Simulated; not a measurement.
Program: an electronic-structure code.

A structure relaxed at PBE0-D4/def2-TZVP, charge 0, multiplicity 1:

```xyz
12

C    -0.075    0.884   -1.354
Si   -0.103   -0.620   -0.260
O    -1.636   -1.119    0.084
C     0.811   -0.234    1.352
F     0.153    0.822    1.998
H    -0.653    0.714   -2.265
H    -0.496    1.750   -0.836
H     0.950    1.133   -1.642
H     0.560   -1.781   -0.908
H    -2.179   -0.530    0.611
H     1.851    0.070    1.185
H     0.818   -1.089    2.035
```

Task: Give its formula and SMILES.

Result: C2H7FOSi, `C[SiH](O)CF`.

Task: Summarise the bond lengths by kind.

Result: 2 × C–Si 1.860 to 1.893 Å; 5 × C–H 1.092 to 1.096 Å; 1 × O–Si 1.649 Å; 1 × H–Si 1.486 Å; 1 × H–O 0.959 Å; 1 × C–F 1.402 Å.

Wall time of a run on this molecule: PBE0-D4/def2-TZVP vibrational analysis, 2.9 min. It ran on 4 threads of Intel Xeon Platinum 8259CL. Shared host; development build.
